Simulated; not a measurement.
1,2-elimination

Start structure (CH$_{7}$AlN$_{2}$, singlet), relaxed at PBE0-D4/def2-TZVP:

```
11
angstrom
Al -0.2390 -0.6095 1.1347
N -0.1202 -0.8807 -0.6109
C 0.1783 0.0597 -1.6670
N 0.0277 1.0063 1.8058
H 0.2531 1.8413 1.2915
H -0.5851 -1.8212 2.0883
H -0.2754 -1.8115 -0.9674
H -0.6377 0.1488 -2.3950
H 1.0887 -0.2026 -2.2204
H 0.3388 1.0567 -1.2489
H -0.0291 1.2127 2.7894
```

The step: CH₇AlN₂ ([CH3][NH][AlH][NH2]) → AlNH₂ ([NH][AlH]) + CH₅N ([CH3][NH2]) (still joined by a long Al–N bond); bonds formed: N2–H5; bonds broken: N4–H5; bonds weakened to dative contacts: Al1–N2. Basis: def2-TZVPP and def2-QZVPP; cores frozen in the correlated methods. Extrapolation: Hartree–Fock as exp(−7.88 √X), correlation as X^−2.97. Energies below are by CCSD(T) at an estimated basis limit (MP2 extrapolated from triple and quadruple zeta, plus CCSD(T) − MP2 in triple zeta).

(1) What are the electronic barrier and the energy of the step, from the start structure to the end structure? (To be estimated.)

No T1 diagnostic of these runs exceeds 0.020.

Answers

(1) The calculation gives: Barrier 235.8 kJ/mol; step energy 207.1 kJ/mol (uphill); reverse barrier, their difference, 28.8 kJ/mol. Barrier and step energy count from the start structure, the reverse barrier from the end structure.

The saddle point: One imaginary mode of 1194i cm⁻¹.
```json
{"pair": "N2–H5", "start (Å)": "3.34", "saddle (Å)": "1.21", "end (Å)": "1.03"}
{"pair": "Al1–N2", "start (Å)": "1.77", "saddle (Å)": "1.94", "end (Å)": "2.01"}
{"pair": "N4–H5", "start (Å)": "1.01", "saddle (Å)": "1.45", "end (Å)": "2.16"}
```

Zero-point energy (harmonic, PBE0-D4): ZPE is 227.4 kJ/mol at the start and 219.0 kJ/mol at the saddle, so the barrier goes from 235.8 to 227.4 kJ/mol.

First-order rate constant out of the start structure at 698 K by transition-state theory, with harmonic vibrational free energies alone and no tunnelling: ΔA‡ = 239.9 kJ/mol, so k = (kB T/h) exp(−ΔA‡/kB T) ≈ 10^-5 s⁻¹ (an order of magnitude at best: rotation, the number of equivalent paths and anharmonicity are left out).

Labels in which every atom is bracketed show which atoms are joined, not bond orders.

For scale, one of the runs: CCSD(T)/def2-TZVPP, 233 basis functions, launched by `dft run in.yaml --threads 4 --pin off --events-out ev --progress --plain --max-ram 9574MiB`. Time: 89 s of wall clock on 4 CPU threads of an Intel Xeon; the host was shared. Peak host memory: 4.2 GiB.
